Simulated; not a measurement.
Values are calculated unless marked as measured or tabulated.
Cm LII, 45 electrons, occupied as [Kr] 4d9 (the NIST ground configuration). Level of theory: Dirac Kohn-Sham, exchange-only PBE, spin-unpolarised, spherical densities, finite nucleus; open shells fill j = l - 1/2 first; Fermi nuclear charge, rms radius 5.8153 fm (a radial shooting solver on a logarithmic mesh with Libxc functionals).

Radial electron density D(r) = 4 pi r^2 rho(r):

r (bohr),D(r) (e/bohr)
0.00144,44.96
0.001845,59.37
0.002384,77.25
0.003079,97.49
0.003946,117.7
0.005097,136.4
0.006584,149.2
0.008437,152.6
0.0109,146.7
0.01397,136.9
0.01804,133.5
0.0233,146.7
0.02986,171.5
0.03858,187.9
0.04983,176.3
0.06386,154.7
0.08249,159.2
0.1066,176.8
0.1365,148.1
0.1764,89.26
0.2278,77.92
0.292,82.23
0.3771,46.42
0.4872,10.88
0.6243,0.9954
0.8064,0.02399
1.042,0.0001162

D(r) has 4 maxima, at r = 0.00811, 0.0395, 0.107, 0.272 bohr, and minima at 0.0169, 0.0703, 0.209 bohr, inside which lie 2.08, 10.95, 29.14 electrons.

Run time: the calculation behind this took 0.09 s (wall time) on one thread (processor not recorded).
